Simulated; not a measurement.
Pt3+, 75 electrons, occupied as [Kr] 4d10 4f14 5s2 5p5.5 5d7 6p0.5 (fractional occupations, a model configuration). Method: Dirac Kohn-Sham, BLYP, spin-unpolarised, spherical densities, finite nucleus; open shells are shared between the two j in proportion to 2j + 1; Fermi nuclear charge, rms radius 5.427 fm; computed with a radial shooting solver on a logarithmic mesh with Libxc functionals.

Radial electron density D(r) = 4 pi r^2 rho(r):

r (bohr),D(r) (e/bohr)
0.002165,29.79
0.00252,36.19
0.002934,43.56
0.003388,51.42
0.003944,60.54
0.004592,70.28
0.005345,80.27
0.006223,90.01
0.007245,98.82
0.008434,106.0
0.009818,110.7
0.01143,112.6
0.01331,111.5
0.01549,108.0
0.01803,103.5
0.02099,100.1
0.02444,100.0
0.02845,105.0
0.03312,115.1
0.03856,128.1
0.04489,139.5
0.05226,144.6
0.06084,140.5
0.07083,129.3
0.0818,118.1
0.09523,113.2
0.1109,118.9
0.1291,129.9
0.1502,134.3
0.1749,123.4
0.2036,100.4
0.237,79.38
0.276,72.83
0.3213,79.58
0.374,86.41
0.4354,81.55
0.5069,64.99
0.5901,45.61
0.6869,31.40
0.7997,23.95
0.931,20.16
1.084,16.80
1.262,12.81
1.469,8.752
1.71,5.401
1.975,3.159
2.299,1.675
2.676,0.8389
3.116,0.3981
3.627,0.1756
4.223,0.06826
4.916,0.02165
5.723,0.005194
6.662,0.0008828

D(r) has 4 maxima, at r = 0.0116, 0.0527, 0.147, 0.383 bohr, and minima at 0.0227, 0.0945, 0.272 bohr, inside which lie 2.03, 11.07, 30.02 electrons.

Cost: the calculation behind this took 0.24 s (wall time) on one thread (processor not recorded).
